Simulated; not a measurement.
Q: Coulomb parameter of the 3d shell of the copper ion Cu2+ in the model configuration [Ar] 3d8 4s1, as a second difference U = [E(n + 0.5) + E(n - 0.5) - 2 E(n)] / (0.5)^2 with all orbitals relaxed. "Bare": the charge of the atom changes with n. "Screened": the 4s shell takes up the change at fixed total charge, which measures U(3d,3d) + U(4s,4s) - 2 U(3d,4s). Method: scalar-relativistic Kohn-Sham, PBE, spin-unpolarised, spherical densities, point nucleus; computed with a radial shooting solver on a logarithmic mesh with Libxc functionals. Estimate both.

A: U(bare) = 19.196 eV, U(screened by 4s) = 4.982 eV, against the Slater integral F0(3d,3d) = 29.046 eV with frozen orbitals.

Timing: 5 timed runs behind this took 0.09 s of wall time each, on one thread (processor not recorded).
